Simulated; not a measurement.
Computed with an electronic-structure code on PBE0-D4/def2-TZVP structures; ΔE is electronic, products minus reactants. CCSD(T)/CBS adds triple-zeta CCSD(T) − MP2 to the extrapolated MP2 energy (def2 sets, frozen cores). This one scheme is used for every species. Functionals use def2-TZVPP. B3LYP here is the variant with VWN-RPA as its local correlation; programs differ in this. Each species was taken in one conformer, which may not be the lowest.

`F[Si](S)(Cl)Cl` + `C=C(O)SC` → `S[SiH](Cl)Cl` + `C=C(O)SCF`  (formal exchange of groups at the Si–F bond)

```csv
level,ΔE (kcal/mol)
r2SCAN-D4,51.5
B3LYP-D4,51.0
B3LYP,50.4
CCSD/def2-TZVPP,52.8
```

What does CCSD(T)/CBS give? (An estimate is asked.)

The calculation gave: +53.1 kcal/mol. The listed levels differ from it by -1.6, -2.1, -2.7, -0.3 kcal/mol.

Largest T1 diagnostic among the species: 0.013.

From PBE to PBE0 (25 % exact exchange), in def2-TZVPP and without D4, ΔE moves by +2.0 kcal/mol.

CCSD(T)/CBS has its own doubt, a few kJ/mol and more with outer-core shells, so smaller differences from it don't rank the levels.

Wall-clock times of runs on species here: CCSD(T)/def2-TZVPP single point (4 runs), 11 s to 2.3 min each. They ran on 2 to 4 threads of Arm Neoverse V2 or Intel Xeon Platinum 8488C (where recorded), plus one NVIDIA H100 GPU for one of the runs. Some shared hosts and GPUs; development build.
